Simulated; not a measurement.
H6NSi2, SMILES `[SiH3][N+][SiH3]` (charge 1, multiplicity 3).

Cartesian coordinates (Å):
SMILES: [SiH3][N+][SiH3]
```xyz
9

Si    -1.7785    -0.1524    -0.0953
N      0.0000     0.0002     0.0001
Si     1.7785     0.1524     0.0953
H     -1.9719    -1.1313    -1.1842
H     -2.2158     1.2236    -0.4068
H     -2.1452    -0.6350     1.2516
H      1.9932     0.7282     1.4384
H      2.2422    -1.2403    -0.0691
H      2.0975     1.0545    -1.0299
```
Charge +1, spin multiplicity 3.

Frozen-core energies in 6-31g from the program at a geometry from B3LYP-D3(BJ)/def2-TZVP; the HF reference has <S^2> = 2.03 and the T1 diagnostic is 0.023.

| level | energy (Ha) |
|---|---|
| HF | -635.35518 |
| MP2 | -635.51493 |
| CCSD | -635.56541 |

### Question
Estimate the energies of CCSD(T), CCSDT and CCSDT(Q), and give each level's difference from CCSDT(Q).

### Answer

```tsv
level	energy (Ha)	difference from CCSDT(Q) (mHa)
MP2	-635.51493	55.75
CCSD	-635.56541	5.27
CCSD(T)	-635.56927	1.41
CCSDT	-635.57045	0.21
CCSDT(Q)	-635.57067	0.00
```
